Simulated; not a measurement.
Cu(CO)(SH) (CHCuOS). Charge 0, multiplicity 1. Geometry relaxed at r2SCAN-D4/def2-SVP.

```xyz
5

Cu   -0.267   -0.053    0.029
C     0.610   -1.455    0.708
O     1.182   -2.343    1.138
S    -1.336    1.605   -0.775
H    -0.188    2.246   -1.100
```

(1) Estimate the harmonic wavenumbers at RKS r2SCAN-D4/def2-SVP (unscaled). Is this a minimum?

Answers

(1) 68, 71, 354, 359, 389, 495, 530, 2186, 2672 cm⁻¹. Yes, no mode is imaginary beyond noise. Zero-point energy 42.6 kJ/mol. Hardware: 4 threads of Arm Neoverse V2 on a shared host. Wall time 27 s.
